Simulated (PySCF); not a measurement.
## Peak assignment

Geometry:
```json
{"atom": "N1", "x (Å)": "2.151", "y (Å)": "0.194", "z (Å)": "-0.241"}
{"atom": "C2", "x (Å)": "0.810", "y (Å)": "-0.010", "z (Å)": "-0.065"}
{"atom": "C3", "x (Å)": "0.287", "y (Å)": "-1.291", "z (Å)": "0.170"}
{"atom": "N4", "x (Å)": "-0.997", "y (Å)": "-1.550", "z (Å)": "0.282"}
{"atom": "C5", "x (Å)": "-1.869", "y (Å)": "-0.562", "z (Å)": "0.170"}
{"atom": "C6", "x (Å)": "-1.449", "y (Å)": "0.739", "z (Å)": "-0.060"}
{"atom": "F7", "x (Å)": "-2.357", "y (Å)": "1.731", "z (Å)": "-0.167"}
{"atom": "C8", "x (Å)": "-0.107", "y (Å)": "1.038", "z (Å)": "-0.180"}
{"atom": "H9", "x (Å)": "2.495", "y (Å)": "1.137", "z (Å)": "-0.176"}
{"atom": "H10", "x (Å)": "2.777", "y (Å)": "-0.528", "z (Å)": "0.074"}
{"atom": "H11", "x (Å)": "0.950", "y (Å)": "-2.140", "z (Å)": "0.269"}
{"atom": "H12", "x (Å)": "-2.914", "y (Å)": "-0.812", "z (Å)": "0.266"}
{"atom": "H13", "x (Å)": "0.218", "y (Å)": "2.052", "z (Å)": "-0.359"}
```

PySCF 2.14.0 with density-fitted response routines calculation with NMR shieldings at PBE0/pcSseg-1/GIAO and geometry from GFN2-xTB; non-relativistic, no solvent model, a single conformation, rapidly exchanging positions averaged.

Referencing at the same level of theory: TMS for 13C and 1H.

**Question.** Assign these signals to the numbered atoms. 13C{1H} NMR (computed): δ 170.2 (C), 148.2 (C), 134.7 (CH), 132.0 (CH), 109.9 (CH).

**Answer.** 
170.2 → C6, aromatic carbon bearing fluorine: the electronegative substituent deshields the carbon that carries it
148.2 → C2, aromatic carbon bearing nitrogen: an ipso carbon deshielded by its heteroatom
134.7 → C3, aromatic CH next to a ring nitrogen
132.0 → C5, aromatic CH next to a ring nitrogen
109.9 → C8, aromatic CH: π donation from the O or N substituent raises the electron density at positions ortho and para to it

**Question.** Assign these signals to the numbered atoms. 1H NMR (300 MHz, computed): δ 8.12 (m, 1H), 8.04 (s, 1H), 6.62 (m, 1H), 3.53 (br s, 2H).

**Answer.** 
8.12 → H12, hydrogen on an aromatic CH next to a ring nitrogen: ring current plus the neighbouring ring nitrogen
8.04 → H11, hydrogen on an aromatic CH next to a ring nitrogen
6.62 → H13, hydrogen on an aromatic CH: π donation from the O or N substituent shields it against benzene
3.53 → H9/H10, hydrogen on an aniline-type nitrogen: exchangeable; this is the value without hydrogen bonding to other molecules

H12 and H11 lie closer than the usual error of such a calculation, so a measured spectrum could show them in the other order.

OH/NH shifts are gas-phase values; hydrogen bonding in solution moves them, usually downfield. Splittings by 19F in the carbon and heteronuclear signals aren't shown, as no couplings were computed. Shifts are as computed. Against solution values, carbons near 30 ppm lie about +3 ppm off and those near 130 ppm about +5 ppm. Of 1211 compounds with measured shifts, 218 miss one by over three times the rms of a fit or turn the order of signals round; such compounds aren't used in these exercises. No couplings were computed; multiplicities are counted from neighbouring protons, with m where these are inequivalent, close in shift, in a saturated or five-membered ring or joined by F or P, and br s for small geminal =CH2 splittings.

Time and hardware: the PBE0/pcSseg-1 NMR shielding run behind this (13 atoms in its input) took 39 s on one thread of Arm Neoverse N1, with a peak memory of 0.73 GiB. The host was shared with other jobs, which can slow a run.
